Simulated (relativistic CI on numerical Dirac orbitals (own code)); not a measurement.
**Electric-dipole transitions in Lv⁵⁵⁺**

These numbers are calculated, not measured: Dirac-Coulomb-Breit CI, separate exchange-only KLI orbitals for each configuration, model QED (radiative potential, 1s self-energy scaled to tabulated hydrogen-like ionisation energies up to Z = 110 and extrapolated), unscaled Slater integrals (own radial code, finite nucleus).

Configurations in the expansion (outside the closed core [Kr]): 4d10 4f14 5s, 4d10 4f14 5p, 4d10 4f14 5d, 4d10 4f13 5s2, 4d10 4f14 5f, 4d10 4f14 5g, 4d10 4f13 5s 5p, 4d9 4f14 5s2, 4d10 4f14 6s, 4d10 4f13 5s 5d, 4d10 4f14 6p, 4d9 4f14 5s 5p, 4d10 4f13 5s 5f, 4d10 4f14 6d, 4d10 4f13 5s 6s, 4d10 4f13 5s 5g. Double excitations out of closed p, d and f shells are left out; levels of such configurations are missing from the list, as are those of other unlisted configurations, and high levels can miss mixing partners.

```
λ vac (Å)                         Lower                          Upper   A (s⁻¹)        gf  Branching (%)
   7.3493       4d10 4f14 5s 2S_1/2 [1]  4d10 4f13 5s 5g 2P°_3/2 [217]  4.83e+14  1.56e+01           99.7
   7.3522       4d10 4f14 5s 2S_1/2 [1]  4d10 4f13 5s 5g 2P°_1/2 [216]  4.85e+14  7.85e+00           99.7
   21.687    4d10 4f13 5s 5p 4D_7/2 [6]    4d9 4f14 5s 5p 4D°_5/2 [43]  1.08e+13  4.57e+00           95.5
   21.704    4d10 4f13 5s 5p 2G_7/2 [8]    4d9 4f14 5s 5p 2F°_5/2 [46]  8.24e+12  3.49e+00           77.3
   21.747     4d10 4f13 5s2 2F°_7/2 [3]       4d9 4f14 5s2 2D_5/2 [34]  8.16e+12  3.47e+00           93.7
   21.787    4d10 4f13 5s 5p 2G_9/2 [7]    4d9 4f14 5s 5p 2F°_7/2 [44]  7.05e+12  4.02e+00           77.2
   22.468    4d10 4f13 5s 5p 4D_7/2 [6]   4d10 4f13 5s 5d 2H°_9/2 [38]  5.06e+12  3.83e+00           55.8
   22.533   4d10 4f13 5s 5p 4G_5/2 [10]   4d10 4f13 5s 5d 4H°_7/2 [48]  6.76e+12  4.12e+00           74.7
   22.718   4d10 4f13 5s 5p 2G_7/2 [11]   4d10 4f13 5s 5d 2H°_9/2 [52]  8.62e+12  6.67e+00           98.7
   22.737    4d10 4f13 5s 5p 2G_9/2 [7]  4d10 4f13 5s 5d 2H°_11/2 [40]  8.64e+12  8.03e+00           98.8
   22.890      4d10 4f14 5p 2P°_1/2 [2]       4d10 4f14 5d 2D_3/2 [14]  8.68e+12  2.73e+00           98.9
   25.378     4d10 4f13 5s2 2F°_7/2 [3]    4d10 4f13 5s 5p 2F_7/2 [23]  8.50e+12  6.56e+00          100.0
   25.400     4d10 4f13 5s2 2F°_5/2 [4]    4d10 4f13 5s 5p 2F_5/2 [33]  8.29e+12  4.81e+00           98.7
   25.517     4d10 4f13 5s2 2F°_5/2 [4]    4d10 4f13 5s 5p 2G_7/2 [32]  8.21e+12  6.41e+00          100.0
   25.539     4d10 4f13 5s2 2F°_7/2 [3]    4d10 4f13 5s 5p 2G_9/2 [22]  8.27e+12  8.08e+00          100.0
   25.634     4d10 4f13 5s2 2F°_5/2 [4]    4d10 4f13 5s 5p 2D_3/2 [30]  7.38e+12  2.91e+00          100.0
   25.663     4d10 4f13 5s2 2F°_7/2 [3]    4d10 4f13 5s 5p 2D_5/2 [21]  6.37e+12  3.78e+00          100.0
   25.866       4d10 4f14 5s 2S_1/2 [1]       4d10 4f14 5p 2P°_3/2 [5]  5.56e+12  2.23e+00          100.0
   49.877  4d10 4f13 5s 5p 4G_11/2 [16]  4d10 4f13 5s 5d 4H°_13/2 [56]  1.33e+12  6.97e+00          100.0
   50.969      4d10 4f14 5p 2P°_3/2 [5]       4d10 4f14 5d 2D_5/2 [15]  1.26e+12  2.95e+00           99.6
```

Terms are leading LS components. Brackets give the number of a level in order of energy, since labels repeat. The list gives strong lines, with weight on those to low levels, without lines whose two gauges differ by over a factor of 2.5. Levels whose partners in the same complex of configurations lie outside the list can be far off, and so can their lines. Rates are taken at the computed energies, electric ones in the length gauge.

At this charge energies of transitions that change n are usually good to better than 1 %, and those within a shell (Δn = 0) to a few per cent.

LS names give the leading component of a level, which can be under half, so a name can repeat, a term be missing and a line seem to break the LS rules.

The calculation behind this took 0.78 s of wall time on one thread of Intel Xeon 6975P-C (Granite Rapids). The host was shared, so the time is rough.
